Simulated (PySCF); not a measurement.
# Broadened absorption spectrum of Zr(NH2)2(OMe)2

Compound: Zr(NH2)2(OMe)2, C2H10N2O2Zr (singlet state).
SMILES: `C[O][Zr]([NH2])([NH2])[O]C`

Theory: TDDFT PBE0/def2-SVPD, vertical, gas phase, core orbitals frozen in the response, def2 core potentials past Kr (PySCF 2.14.0, density-fitted response routines). Isolated species at its PBE0-D3(BJ)/def2-SVP geometry, gas phase. Spin–orbit coupling is left out.

Each state is given a Gaussian of 0.3 eV full width at half maximum, with ε(max) = 2.175×10⁸ f / Δν̃ (Δν̃ the width in cm⁻¹). The width is an assumption, not a result. The curve ends short of the highest state used, and states not computed would add to its high-energy end.

| E (eV) | ε (L mol⁻¹ cm⁻¹) |
| --- | --- |
| 4.74 | 1 |
| 4.78 | 4 |
| 4.81 | 8 |
| 4.85 | 20 |
| 4.88 | 37 |
| 4.92 | 76 |
| 4.96 | 140 |
| 4.99 | 209 |
| 5.03 | 326 |
| 5.07 | 463 |
| 5.10 | 569 |
| 5.14 | 699 |
| 5.18 | 809 |
| 5.21 | 887 |
| 5.25 | 1023 |
| 5.28 | 1182 |
| 5.32 | 1526 |
| 5.36 | 2048 |
| 5.39 | 2543 |
| 5.43 | 3262 |
| 5.47 | 3906 |
| 5.50 | 4241 |
| 5.54 | 4395 |
| 5.58 | 4191 |
| 5.61 | 3848 |
| 5.65 | 3262 |
| 5.68 | 2832 |
| 5.72 | 2412 |
| 5.76 | 2277 |
| 5.79 | 2386 |
| 5.83 | 2771 |
| 5.87 | 3319 |
| 5.90 | 3740 |
| 5.94 | 4198 |
| 5.98 | 4454 |
| 6.01 | 4505 |

(1) Locate the maxima and give the states behind the curve.

(2) Coming from long wavelengths, where does ε first pass 100 L mol⁻¹ cm⁻¹?

(3) On this curve, what absorbance would a 10⁻⁵ mol/L sample give at 254 nm over a 1 cm path?

Results:

(1) 224 nm (5.54 eV), ε about 4400, made up of S2 (91%); 206 nm (6.01 eV), ε about 4500, made up of S4 (73%) and S5 (23%) (ε in L mol⁻¹ cm⁻¹; maxima over ε = 5, shares over 10%). The states used: S1 5.19 eV (f 0.0079); S2 5.53 eV (f 0.044); S3 5.65 eV (f 0.0064); S4 5.95 eV (f 0.040); S5 6.13 eV (f 0.018); S6 6.29 eV (f 0.022); S7 6.32 eV (f 0.0056); S8 6.45 eV (f 0.0039); S9 6.52 eV (f 0.016); S10 6.61 eV (f 0.0096).

(2) At about 251 nm (4.94 eV), 0.25 eV below S1.

(3) 254 nm is 4.881 eV, where ε is about 38 L mol⁻¹ cm⁻¹, so A = ε c l ≈ 0.00038 (Beer–Lambert, with the gas-phase spectrum and the assumed width).

Timing: the TDDFT PBE0/def2-SVPD run behind this (17 atoms in its input) took 2.6 min on one thread of AMD EPYC, with a peak memory of 1.2 GiB. The host was shared with other jobs.
